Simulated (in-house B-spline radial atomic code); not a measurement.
Checks on a self-consistent run for the americium ion Am⁵⁺, [Xe] 4f14 5d10 5f4 6s2 6p5 8g1. Level of theory: Dirac-Hartree-Fock, average of configuration, Fermi nucleus of rms radius 5.9048 fm; calculated with a radial B-spline atomic code at the basis-set limit.

| orbital | q | ε (Eh) | <1/r> | <r²> | small-component weight |
| --- | --- | --- | --- | --- | --- |
| 1s1/2 | 2 | -4629.85507 | 129.763 | 0.000239038 | 0.13722 |
| 2s1/2 | 2 | -884.83244 | 33.0573 | 0.0034998 | 0.03257 |
| 2p1/2 | 2 | -853.36239 | 32.9952 | 0.00239875 | 0.032717 |
| 2p3/2 | 4 | -688.02380 | 23.6417 | 0.00355695 | 0.027305 |
| 3s1/2 | 2 | -231.01492 | 11.9963 | 0.0226277 | 0.011251 |
| 3p1/2 | 2 | -216.68918 | 11.8956 | 0.020294 | 0.011204 |
| 3p3/2 | 4 | -177.89673 | 9.42778 | 0.0263403 | 0.0096286 |
| 3d3/2 | 4 | -155.49109 | 9.31057 | 0.0197401 | 0.0094832 |
| 3d5/2 | 6 | -147.82213 | 8.82822 | 0.0213411 | 0.0090931 |
| 4s1/2 | 2 | -63.77913 | 5.13447 | 0.10415 | 0.0041113 |
| 4p1/2 | 2 | -57.20962 | 5.02388 | 0.103584 | 0.0040116 |
| 4p3/2 | 4 | -46.80316 | 4.20328 | 0.129348 | 0.003447 |
| 4d3/2 | 4 | -36.35937 | 4.01966 | 0.127799 | 0.0032222 |
| 4d5/2 | 6 | -34.45354 | 3.85091 | 0.135942 | 0.0030783 |
| 5s1/2 | 2 | -17.06526 | 2.27782 | 0.442448 | 0.0013282 |
| 5p1/2 | 2 | -14.35372 | 2.16716 | 0.478046 | 0.0012339 |
| 5p3/2 | 4 | -11.79595 | 1.86891 | 0.593063 | 0.0010397 |
| 4f5/2 | 6 | -20.68037 | 3.58343 | 0.12745 | 0.0027142 |
| 4f7/2 | 8 | -20.17697 | 3.52027 | 0.131356 | 0.0026549 |
| 5d3/2 | 4 | -7.68058 | 1.6573 | 0.72881 | 0.00084882 |
| 5d5/2 | 6 | -7.28606 | 1.59325 | 0.776554 | 0.00080155 |
| 5f5/2 | 1.7143 | -3.00630 | 1.17381 | 1.40873 | 0.00046289 |
| 5f7/2 | 2.2857 | -2.95577 | 1.15211 | 1.45641 | 0.00044841 |
| 6s1/2 | 2 | -4.75732 | 1.0035 | 1.98026 | 0.00035918 |
| 6p1/2 | 1.6667 | -3.83776 | 0.92364 | 2.31173 | 0.00031406 |
| 6p3/2 | 3.3333 | -3.30359 | 0.806742 | 2.8775 | 0.00025528 |
| 8g7/2 | 0.44444 | -0.28885 | 0.103129 | 216.316 | 9.3062e-06 |
| 8g9/2 | 0.55556 | -0.28904 | 0.103248 | 215.992 | 9.331e-06 |

Electron-electron repulsion V_ee = 10580.0593 hartree.

Question: What total energy follows from the eigenvalues?

Answer: The eigenvalues count the repulsion twice, so E = Σqε - V_ee = -19894.516 - 10580.059 = -30474.575 hartree; the run printed -30474.575.

Question: Does the Dirac virial theorem hold?

Answer: For a point nucleus E = -2c²Σq·w, with w the small-component weight. Here Σq·w = 0.81047 and c = 137.0360, so the ratio E/(-2c²Σq·w) is 1.001151; the finite nucleus accounts for the departure from 1.

Question: What diamagnetic shielding (Lamb formula) and susceptibility (Langevin formula) do the radii give?

Answer: σ = (α²/3)Σq<1/r> = 831.42/(3·137.036²) = 14758 ppm, and χ = -0.79199×10⁻⁶·Σq<r²> = -202.4×10⁻⁶ cm³/mol with Σq<r²> = 255.57 bohr². Both are non-relativistic formulas without the paramagnetism of open shells; for so heavy an element the full relativistic shielding is larger by tens of per cent and can be twice as large.

The run behind this took 3.8 s of wall time on one thread (processor not recorded).
